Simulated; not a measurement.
The neptunium ion Np0.5+, configuration [Rn] 5f2.5 6d1 7s2 7p1 (fractional occupations, a model configuration).

Method: scalar-relativistic Kohn-Sham, r2SCAN, spin-unpolarised, spherical densities, finite nucleus; meta-GGA in the generalised Kohn-Sham scheme; Fermi nuclear charge, rms radius 5.7436 fm; computed with a radial shooting solver on a logarithmic mesh with Libxc functionals.

Energy parts (eV):
| part | energy |
|---|---|
| total | -782360.73 |
| kinetic | 923090.07 |
| electron-nucleus | -1981748.32 |
| Hartree | 289376.20 |
| exchange-correlation | -13078.67 |

Orbitals (lengths in bohr, moments of r in powers of bohr; <r^-3> diverges for s and p1/2; r(max) is where P^2 peaks; r(90%) holds 90 % of the orbital's charge):
orbital	occ.	eigenvalue (eV)	<r^-3>	<1/r>	r(90%)	r(max)
1s	2	-119172.2	-	125.0	0.0249	0.007970
2s	2	-22425.46	-	29.49	0.0882	0.04750
2p	6	-18572.21	49760	24.49	0.0862	0.04070
3s	2	-5709.792	-	10.87	0.214	0.1345
3p	6	-4639.092	12150	9.467	0.224	0.1375
3d	10	-3720.722	1333	8.762	0.211	0.1126
4s	2	-1485.132	-	4.742	0.450	0.2994
4p	6	-1134.236	3211	4.168	0.489	0.3202
4d	10	-783.7614	322.3	3.762	0.520	0.3233
4f	14	-414.9083	72.18	3.417	0.537	0.2810
5s	2	-344.6535	-	2.138	0.922	0.6216
5p	6	-235.6354	763.6	1.849	1.04	0.6896
5d	10	-120.3687	63.63	1.544	1.25	0.7765
5f	2.5	-15.6815	7.112	1.027	2.02	0.9956
6s	2	-62.2107	-	0.9331	2.00	1.310
6p	6	-34.5405	135.3	0.7562	2.45	1.545
6d	1	-8.7210	6.275	0.4938	3.97	2.111
7s	2	-9.2587	-	0.3541	5.11	3.151
7p	1	-4.4994	15.10	0.2679	6.70	4.071

The highest occupied level is 7p at -4.499 eV. Summed over all electrons, <r^2> = 107.3 bohr^2, which gives a Langevin (diamagnetic) susceptibility term of -85 x 10^-6 cm^3/mol. The density falls to 0.001 e/bohr^3 at r = 5.45 bohr. The electron density at the nucleus is 7.464e+06 e/bohr^3 (large components only).

Time and hardware: the run behind this needed 0.19 s of wall time on one thread (processor not recorded).
